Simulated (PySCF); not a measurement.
# Gas-phase XPS of B(NMe3)Cl3, computed

B(NMe3)Cl3, C3H9BCl3N.
Bonds: B1–N2, B1–Cl15, B1–Cl16, B1–Cl17, N2–C3, N2–C4, N2–C5. Hydrogens: H6, H7, H8 on C3; H9, H10, H11 on C4; H12, H13, H14 on C5.

Computed with delta-SCF UKS SCAN, pcX-2 on the ionised atom, pcseg-1 elsewhere, spin-free X2C in PySCF. Binding energies are ΔSCF values: E(core-ionised, relaxed orbitals) − E(ground state) at a fixed geometry, referred to the vacuum level.

Problem. List the computed XPS lines with their assignment.

Solution. 
```json
{"atom(s)": "Cl15/Cl16/Cl17", "environment": "chlorine bonded to B", "level": "Cl 1s", "binding energy (eV)": "2827.87", "2p1/2 (eV)": "–", "count": "3"}
{"atom(s)": "N2", "environment": "nitrogen bonded to B and 3 C", "level": "N 1s", "binding energy (eV)": "407.76", "2p1/2 (eV)": "–", "count": "1"}
{"atom(s)": "C3/C4/C5", "environment": "carbon bonded to N and 3 H", "level": "C 1s", "binding energy (eV)": "292.50", "2p1/2 (eV)": "–", "count": "3"}
{"atom(s)": "Cl15/Cl16/Cl17", "environment": "chlorine bonded to B", "level": "Cl 2p3/2", "binding energy (eV)": "205.29", "2p1/2 (eV)": "206.94", "count": "3"}
{"atom(s)": "B1", "environment": "boron bonded to 3 Cl and N", "level": "B 1s", "binding energy (eV)": "198.36", "2p1/2 (eV)": "–", "count": "1"}
```

Problem. Which photon wavelength matches the N 1s of N2 (atom 2) threshold?

Solution. λ = hc/E = 12398.42 eV Å / 407.76 eV = 30.406 Å.

Atoms equivalent by their bonding share one computed value, that of the first of them. For 2p shells one spin-free hole was relaxed; a mean-field spin–orbit operator and the ground-state splitting of the three 2p orbitals were then diagonalised within the shell. The shell's mean is (2 × 2p3/2 + 2p1/2)/3, and the degeneracies 2j + 1 give areas of 2:1. 2p1/2 minus 2p3/2 (ligand field included): Cl 1.65 eV. Isolated species at its PBE0-D3(BJ)/def2-SVP geometry, gas phase.

Cost: the PySCF run behind this (17 atoms in its input) took 79 s on one thread of Arm Neoverse V1, with a peak memory of 0.89 GiB. The host was shared with other jobs, which can slow a run.
